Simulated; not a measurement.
The numbers below are computed, except where a source is named.
The tin ion Sn+, 49 electrons, occupied as [Kr] 4d10 5s1 5p1 6s1 (not the ground configuration). Level of theory: scalar-relativistic Kohn-Sham, PBEsol, spin-polarised, spherical densities, finite nucleus; open shells are filled with parallel spins first (spin-orbit coupling, left out, can overturn this in heavy ions); Fermi nuclear charge, rms radius 4.6519 fm (a radial shooting solver on a logarithmic mesh with Libxc functionals).

Local quantities along the radius. ELF = 1/(1 + alpha^2) is the electron localisation function; alpha = (tau - tau_W)/tau_unif compares the Pauli kinetic energy density with that of the uniform gas (summed over spins). tau is taken from the large components.

```
   r/bohr * ELF (the largest magnitude, 0.999, reaches the edge; | marks zero)
 0.001602 |                                                      *
 0.001865 |                                                      *
 0.002171 |                                                      *
 0.002548 |                                                      *
 0.002966 |                                                      *
 0.003453 |                                                      *
 0.004052 |                                                      *
 0.004717 |                                                      *
 0.005491 |                                                      *
 0.006393 |                                                      *
 0.007502 |                                                      *
 0.008734 |                                                      *
  0.01017 |                                                      *
  0.01193 |                                                      *
  0.01389 |                                                     *
  0.01617 |                                                    *
  0.01882 |                                                   *
  0.02209 |                                               *
  0.02572 |                                         *
  0.02994 |                               *
  0.03513 |                      *
   0.0409 |                 *
  0.04762 |                 *
  0.05543 |                      *
  0.06505 |                               *
  0.07573 |                                     *
  0.08816 |                                         *
   0.1035 |                                       *
   0.1204 |                                 *
   0.1402 |                       *
   0.1632 |                *
   0.1916 |                   *
    0.223 |                             *
   0.2596 |                                      *
   0.3047 |                                         *
   0.3547 |                                       *
   0.4129 |                           *
   0.4807 |            *
   0.5641 |           *
   0.6567 |                         *
   0.7645 |                                      *
   0.8971 |                                         *
    1.044 |                                      *
    1.216 |                               *
    1.415 |                      *
    1.661 |               *
    1.934 |               *
    2.251 |                  *
    2.642 |                 *
    3.075 |         *
     3.58 |    *
    4.168 |        *
    4.891 |                            *
    5.694 |                                               *
    6.629 |                                                     *
    7.779 |                                                      *
    9.056 |                                                      *
    10.54 |                                                      *
    12.27 |                                                      *
```

On this mesh the ELF has minima near r = 0.041, 0.16, 0.56, 1.9, 3.6 bohr, which separate the shells, and maxima near 0.088 (0.75), 0.30 (0.77), 0.90 (0.77), 2.3 (0.34).

Timing: the run behind this took 0.29 s (wall time) on one thread (processor not recorded).
